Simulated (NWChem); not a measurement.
System: AlNH5O2F; SMILES of its parts N.[OH][Al]([OH])[F]

Here is an NWChem input.

```
start job
memory heap 200 mb stack 900 mb global 1100 mb
geometry units angstroms noautoz
  Al     0.099841     0.018047    -0.247291
  F      1.741343     0.260751     0.117147
  O     -0.736301     1.397071    -0.896640
  H     -0.227488     2.117155    -1.298310
  O     -0.400142    -1.586718    -0.691599
  H     -0.249731    -1.925411    -1.586234
  N     -0.725969    -0.106814     1.591449
  H     -1.440543     0.623640     1.712553
  H     -0.034628    -0.020912     2.348127
  H     -1.176047    -1.031438     1.654825
end
basis spherical
  * library def2-svp
end
dft
  xc slater vwn_5
  iterations 150
  mulliken
end
task dft energy
```

Structure relaxed at the PBE-D3(BJ)/def2-SVP level.

### Question
Predict the main results of this run. (LDA (Slater exchange, VWN5)/def2-SVP.) Quantities: energy (Ha); highest occupied level (eV); orbital gap (eV); dipole (D).

### Answer
```yaml
energy (Ha): -547.17
highest occupied level (eV): -5.96
orbital gap (eV): 5.41
dipole (D): 3.56
```
